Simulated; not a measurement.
Values are calculated unless marked as measured or tabulated.
Question: Ionisation of the rutherfordium ion Rf+, [Rn] 5f14 6d1 7s2, to Rf2+, [Rn] 5f14 7s2, under several functionals. Dirac Kohn-Sham, spin-unpolarised, spherical densities, finite nucleus; open shells fill j = l - 1/2 first; a radial shooting solver on a logarithmic mesh with Libxc functionals. Known Delta-SCF values: B86b exchange with PBE correlation 14.402 eV. What does LDA (Slater exchange, VWN5 correlation) give, and what is its highest occupied eigenvalue?

Answer: 14.738 eV by Delta-SCF; the 6d3/2 eigenvalue is -10.251 eV. NIST: 14.35 eV (theoretical).

Beside tabulated values, note that spin-unpolarised runs miss the spin-polarisation part of the exchange energy of open shells.

Cost: 12 timed runs behind this needed 0.21 to 0.24 s of wall time each (median 0.22 s), on one thread (processor not recorded).
